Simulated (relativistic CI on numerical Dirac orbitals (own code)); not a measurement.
## Calculated levels, Cn⁹³⁺

Method of calculation: Dirac-Coulomb-Breit CI, KLI orbitals optimised for each configuration, a model potential for QED, unscaled Slater integrals (own radial code, finite nucleus).

Configuration list (outside the closed core [Ne]): 3s²3p⁶3d, 3s²3p⁵3d², 3s3p⁶3d², 3s²3p⁶4s, 3s²3p⁶4p, 3s²3p⁶4d, 3s²3p⁵3d4s, 3s²3p⁶4f, 3s²3p⁵3d4p, 3s²3p⁵3d4d, 3s²3p⁵3d4f, 3s²3p⁶5s, 3s3p⁶3d4s, 3s²3p⁶5p, 3s²3p⁶5d, 3s²3p⁶5f, 3s²3p⁶5g, 3s3p⁶3d4p, 3s3p⁶4s², 3s²3p⁵3d5s, 3p⁶3d²4p, 3p⁶3d³, 3p⁵3d⁴, 3p⁵3d³4s, 3p⁶3d²4s, 3p⁵3d²4s². Double excitations out of closed p, d and f shells are left out; levels of such configurations are missing from the list, as are those of other unlisted configurations, and high levels can miss mixing partners. These lack a partner that the ground configuration has and come out too high: 3s²3p⁵3d4p, 3s²3p⁵3d4d, 3s²3p⁵3d4f, 3s²3p⁵3d5s.

The lowest level is 3s²3p⁶3d ²D3/2, with 100 % of that term; Hund's rules for 3s²3p⁶3d give ²D with J = 3/2, in agreement.

```csv
No.,Configuration,Term,J,E (Ry),%,Next component (%),jj configuration (%)
1,3s²3p⁶3d,²D,3/2,0.000,100,,3d3/2 (100)
2,3s²3p⁵3d²,⁴D°,3/2,32.590,32,28 ⁴F°,3p3/2^3 3d3/2^2 (100)
3,3s²3p⁵3d²,⁴D°,1/2,33.301,73,24 ²P°,3p3/2^3 3d3/2^2 (99)
4,3s²3p⁵3d²,⁴F°,5/2,33.426,30,24 ²D°,3p3/2^3 3d3/2^2 (100)
5,3s²3p⁵3d²,²G°,7/2,33.453,36,28 ²F°,3p3/2^3 3d3/2^2 (100)
6,3s²3p⁵3d²,²P°,3/2,36.860,38,17 ²D°,3p3/2^3 3d3/2^2 (100)
7,3s²3p⁶3d,²D,5/2,38.511,100,,3d5/2 (100)
8,3s²3p⁵3d²,⁴D°,5/2,70.240,48,24 ²F°,3p3/2^3 3d3/2 3d5/2 (100)
9,3s²3p⁵3d²,⁴G°,9/2,70.523,69,22 ²G°,3p3/2^3 3d3/2 3d5/2 (100)
10,3s²3p⁵3d²,⁴F°,7/2,71.123,49,23 ⁴D°,3p3/2^3 3d3/2 3d5/2 (100)
11,3s²3p⁵3d²,²H°,11/2,71.730,78,22 ⁴G°,3p3/2^3 3d3/2 3d5/2 (100)
12,3s²3p⁵3d²,⁴D°,3/2,71.772,49,32 ²D°,3p3/2^3 3d3/2 3d5/2 (100)
13,3s²3p⁵3d²,⁴P°,5/2,71.884,40,28 ²F°,3p3/2^3 3d3/2 3d5/2 (100)
14,3s²3p⁵3d²,²G°,7/2,72.085,42,29 ²F°,3p3/2^3 3d3/2 3d5/2 (100)
15,3s²3p⁵3d²,²S°,1/2,73.141,37,28 ⁴P°,3p3/2^3 3d3/2 3d5/2 (100)
16,3s²3p⁵3d²,²G°,7/2,73.567,36,35 ²F°,3p3/2^3 3d3/2 3d5/2 (100)
17,3s²3p⁵3d²,⁴D°,5/2,73.856,51,37 ²D°,3p3/2^3 3d3/2 3d5/2 (100)
18,3s²3p⁵3d²,²G°,9/2,74.051,66,21 ²H°,3p3/2^3 3d3/2 3d5/2 (100)
19,3s²3p⁵3d²,⁴S°,3/2,74.433,39,28 ²D°,3p3/2^3 3d3/2 3d5/2 (100)
20,3s²3p⁵3d²,²D°,3/2,76.694,49,22 ⁴F°,3p3/2^3 3d3/2 3d5/2 (100)
21,3s²3p⁵3d²,²F°,5/2,77.224,80,13 ²D°,3p3/2^3 3d3/2 3d5/2 (100)
22,3s²3p⁵3d²,²P°,1/2,77.922,73,21 ⁴D°,3p3/2^3 3d3/2 3d5/2 (99)
23,3s²3p⁵3d²,⁴G°,11/2,108.814,78,22 ²H°,3p3/2^3 3d5/2^2 (100)
24,3s²3p⁵3d²,²D°,5/2,110.060,53,19 ²F°,3p3/2^3 3d5/2^2 (100)
25,3s²3p⁵3d²,⁴F°,9/2,110.208,53,40 ²G°,3p3/2^3 3d5/2^2 (100)
26,3s²3p⁵3d²,²F°,7/2,110.761,51,42 ⁴D°,3p3/2^3 3d5/2^2 (100)
27,3s²3p⁵3d²,²P°,1/2,111.784,60,26 ²S°,3p3/2^3 3d5/2^2 (100)
28,3s²3p⁵3d²,²F°,7/2,113.418,48,32 ⁴D°,3p3/2^3 3d5/2^2 (100)
29,3s²3p⁵3d²,²P°,3/2,114.745,50,27 ²D°,3p3/2^3 3d5/2^2 (100)
30,3s²3p⁵3d²,²D°,5/2,115.981,59,16 ²F°,3p3/2^3 3d5/2^2 (100)
```

Energies count from the lowest computed level; ° marks odd parity. Filled j subshells are mostly left out of the jj labels.

The mean weight of the leading LS term, summed over parents, in these 30 levels is 56 %, and that of the leading jj configuration (from the same eigenvectors) 100 %, so jj coupling describes them better and the LS labels are nominal.

At this charge energies of transitions that change n are usually good to better than 1 %, and those within a shell (Δn = 0) to a few per cent.

LS names give the leading component of a level, which can be under half, so a name can repeat, a term be missing and a line seem to break the LS rules.

Run time: the run behind this took 1.8 s of wall time on one thread of Arm Neoverse V1. The host was shared with other jobs, which can slow a run.
